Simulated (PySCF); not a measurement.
H4BClS, singlet, geometry from GFN2-xTB. Base run: CCSD(T)/def2-SVP in PySCF.

Here is a job for PySCF.
```python
from pyscf import gto, scf, cc

mol = gto.Mole()
mol.atom = '''
    B     0.98300036   -0.26439170   -0.09728052
    H     1.35523509   -1.27055321    0.38734516
    H     1.77989466    0.57109743   -0.32684344
    Cl   -0.21305586   -0.50522071   -1.42947709
    S    -0.15620160    0.58829425    1.42413358
    H    -0.76262845    1.47410512    0.63096791
    H    -1.16632799   -0.27664677    1.30990615
'''
mol.basis = 'def2-svp'
mol.verbose = 4
mol.max_memory = 1800
mol.build()

mf = scf.RHF(mol)
mf.kernel()

mycc = cc.CCSD(mf, frozen=11)
mycc.kernel()
et = mycc.ccsd_t()
print('E(CCSD(T)) = %.10f' % (mycc.e_tot + et))
```

The base run was repeated with changes; each row names its change, and settings that it needs were set with it.

```csv
change,ΔE vs base (mEh),MP2 correlation (Eh),CC correlation without the perturbative part (Eh),basis functions
base,0.000,-0.38009,-0.42667,70
method = cisd,61.338,-,-,70
method = ccsd,10.341,-0.38009,-0.42667,70
method = mp2,56.919,-0.38009,-,70
```
